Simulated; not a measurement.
Input file:

```yaml
crystal:
  periodic: [false, false, false]
  atoms:
    - { symbol: Ga, position_ang: [0.0, 0.0, 0.0] }
    - { symbol: "N", position_ang: [0.0, 0.0, 2.28] }
    - { symbol: H, position_ang: [-0.877, -0.2713, 2.81] }
    - { symbol: H, position_ang: [0.877, 0.2713, 2.81] }
    - { symbol: "N", position_ang: [1.6714, 0.0, -0.965] }
    - { symbol: H, position_ang: [2.138, -0.9179, -1.2168] }
    - { symbol: H, position_ang: [2.1227, 0.9179, -1.2432] }
    - { symbol: Cl, position_ang: [-1.9398, 0.0, -1.12] }
    - { symbol: Br, position_ang: [-0.7914, 2.4569, 0.8577] }
    - { symbol: H, position_ang: [-0.3938, 1.2224, 2.0855] }
basis:
  gaussian: { orbitals: def2-SVP }
hamiltonian:
  xc: pbe
relax:
  f_tol: 0.15
  max_steps: 25
  restrain:
    - { distance: [0, 8], at: 3.62, k: 30.0 }
    - { distance: [9, 1], at: 2.26, k: 30.0 }
    - { distance: [0, 1], at: 1.93, k: 30.0 }
    - { distance: [9, 8], at: 1.55, k: 30.0 }
```

Command:

```bash
$ dft run input.yaml --threads 4 --pin off --max-ram 5120MiB --backend cpu --events-out ev --progress --plain --runs-dir out
```

Hardware: 4 threads of Intel(R) Xeon(R) Processor @ 2.50GHz (Skylake/Cascade Lake), on a shared host.

Roughly how long does this run take, and how much memory?

56 s, with a peak of 0.23 GiB, for 16 ionic steps.
